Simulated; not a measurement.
Saddle point of C2H10SSi, closed shell (C₂H₈Si (CC[SiH3]) + H₂S → SiH₄S ([SiH3][SH]) + C₂H₆ (CC); bonds formed: Si1–S8, C2–H7; bonds broken: Si1–C2, H7–S8), PBE0-D4/def2-TZVP structure:

| atom | x (Å) | y (Å) | z (Å) |
| --- | --- | --- | --- |
| Si1 | 0.0170 | 0.1030 | 1.3887 |
| C2 | 0.4959 | -0.2073 | -0.6953 |
| C3 | -0.5500 | -1.1850 | -1.1926 |
| H4 | 1.0387 | 0.7250 | 2.2596 |
| H5 | -1.4290 | 0.1059 | 1.6998 |
| H6 | 0.3596 | -1.3620 | 1.4948 |
| H7 | 0.0607 | 0.9071 | -0.1735 |
| S8 | -0.5028 | 2.4668 | 0.5573 |
| H9 | 0.7613 | 0.5058 | -1.4890 |
| H10 | 1.4410 | -0.6664 | -0.3952 |
| H11 | -0.7757 | -1.9452 | -0.4422 |
| H12 | -1.4769 | -0.6638 | -1.4417 |
| H13 | -0.2033 | -1.6975 | -2.0926 |
| H14 | 0.7634 | 2.9135 | 0.5220 |

Energies are electronic, without zero-point energy. Barriers and step energies count from the start structure reached by relaxing down the imaginary mode; all methods use the PBE0-D4 structures, on which another method's saddle can fall below an end. Basis: def2-TZVPP, with def2-QZVPP for the basis limit; cores frozen in the correlated methods. B3LYP uses VWN-RPA correlation. Extrapolation: Hartree–Fock as exp(−7.88 √X), correlation as X^−2.97.

```json
{"method": "SPW92", "barrier (eV)": "1.668", "step energy (eV)": "-0.592"}
{"method": "PBE-D4", "barrier (eV)": "1.962", "step energy (eV)": "-0.656"}
{"method": "BLYP-D4", "barrier (eV)": "2.218", "step energy (eV)": "-0.643"}
{"method": "r2SCAN-D4", "barrier (eV)": "2.110", "step energy (eV)": "-0.682"}
{"method": "B97M-V", "barrier (eV)": "2.330", "step energy (eV)": "-0.671"}
{"method": "PBE0-D4", "barrier (eV)": "?", "step energy (eV)": "-0.669"}
{"method": "B3LYP-D4", "barrier (eV)": "2.356", "step energy (eV)": "-0.658"}
{"method": "r2SCAN0-D4", "barrier (eV)": "?", "step energy (eV)": "-0.686"}
{"method": "BHLYP-D4", "barrier (eV)": "2.582", "step energy (eV)": "-0.679"}
{"method": "CAM-B3LYP-D4", "barrier (eV)": "2.480", "step energy (eV)": "-0.639"}
{"method": "wB97X-V", "barrier (eV)": "2.444", "step energy (eV)": "-0.650"}
{"method": "wB97M-V", "barrier (eV)": "2.376", "step energy (eV)": "-0.637"}
{"method": "B2PLYP", "barrier (eV)": "2.441", "step energy (eV)": "-0.667"}
{"method": "PBE-QIDH", "barrier (eV)": "2.301", "step energy (eV)": "-0.674"}
{"method": "RPA on PBE", "barrier (eV)": "2.493", "step energy (eV)": "-0.607"}
{"method": "HF", "barrier (eV)": "3.205", "step energy (eV)": "-0.712"}
{"method": "MP2", "barrier (eV)": "?", "step energy (eV)": "-0.662"}
{"method": "CCSD", "barrier (eV)": "2.600", "step energy (eV)": "-0.635"}
{"method": "CCSD(T)", "barrier (eV)": "2.458", "step energy (eV)": "-0.631"}
```

(1) Fill in the withheld barriers. (An estimate is asked for; the value comes from the calculation.)

T1 diagnostic: at most 0.012.

## Answers

(1) The calculation gives: MP2 2.331; r2SCAN0-D4 2.235; PBE0-D4 2.146 eV. Each is the energy of the saddle less that of the start structure, by the same method.

For comparison, the barrier by CCSD(T) at an estimated basis limit (MP2 extrapolated from triple and quadruple zeta, plus CCSD(T) − MP2 in triple zeta) is 2.381 eV.

Labels in which every atom is bracketed show which atoms are joined, not bond orders.

For scale, one of the runs: CCSD(T)/def2-TZVPP, 286 basis functions, launched by `dft run in.yaml --threads 8 --pin off --events-out ev --progress --plain --max-ram 19148MiB`. The run took 25 s on 8 CPU threads of an Intel Xeon 6975P-C (shared host), with 8.9 GiB of host memory at its peak.
